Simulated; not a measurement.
Consider the formal exchange of groups at the Se–B bond: `NB(F)[SeH]` + `FCS` → `FC(S)[SeH]` + `NBF`.

Computed with an electronic-structure code on PBE0-D4/def2-TZVP structures; ΔE is electronic, products minus reactants. CBS: MP2 limit from def2 TZ/QZ plus the TZ coupled-cluster correction, frozen cores. This one scheme is used for every species. Functionals use def2-TZVPP. HSE06 is defined as in plane-wave codes. For Se outer-core shells are correlated without core-valence functions, which leaves a few kJ/mol of doubt a bond. Scalar relativity is left out up to krypton. One conformer a species, not always the lowest.

| level | ΔE (kJ/mol) |
| --- | --- |
| CAM-B3LYP-D4 | 99.3 |
| r2SCANh | 104.7 |
| HSE06 | 104.1 |
| BHLYP | 105.1 |
| RPA@PBE/def2-TZVPP | 95.3 |
| CCSD(T)/def2-SVP | 106.8 |
| HF/def2-QZVPP | 110.2 |
| SCS-MP2/def2-QZVPP | 97.6 |

What does CCSD(T)/CBS give? (Estimate.)

The program gave: +99.3 kJ/mol. The listed levels differ from it by 0.0, 5.4, 4.8, 5.8, -4.0, 7.5, 10.9, -1.7 kJ/mol.

What do rigid-rotor, harmonic-oscillator terms from PBE0-D4/def2-TZVP frequencies (298.15 K, 1 bar) make of the CCSD(T)/CBS value? (Estimate.)

The calculation gave: ΔZPE = -5.8 kJ/mol, ΔH = +93.8 kJ/mol, ΔS = -1 J/(mol·K), ΔG = +94.1 kJ/mol.

Largest T1 diagnostic among the species: 0.012.

From PBE to PBE0 (25 % exact exchange), in def2-TZVPP and without D4, ΔE moves by +6.3 kJ/mol. Leaving LDA and LC-ωPBE aside and taking each functional with its dispersion term where it has one, the values, not all of them listed here, spread over 15.6 kJ/mol, from BLYP-D4 to r2SCAN0-D4. At CCSD(T), def2-SVP lies +7.5 kJ/mol from the extrapolated value and def2-TZVPP +0.6 kJ/mol.

CCSD(T)/CBS has its own doubt, a few kJ/mol and more with outer-core shells, so smaller differences from it don't rank the levels.

Wall-clock times of runs on species here (6 to 7 atoms): BLYP-D4/def2-TZVPP single point (4 runs), 0.4 to 4.4 s each; CAM-B3LYP-D4/def2-TZVPP single point (4 runs), 0.55 to 8.5 s each; CCSD(T)/def2-SVP single point (4 runs), 0.3 to 11 s each; PBE0-D4/def2-TZVP relaxation (4 runs), 3 s to 1.8 min each; CCSD(T)/def2-TZVPP single point (4 runs), 3.1 s to 2.9 min each; CCSD(T)/def2-QZVPP single point, 2.8 min. They ran on 2 threads of various AMD EPYC, Arm Neoverse and Intel Xeon processors (where recorded). Some hosts were shared, and the program was a development build.
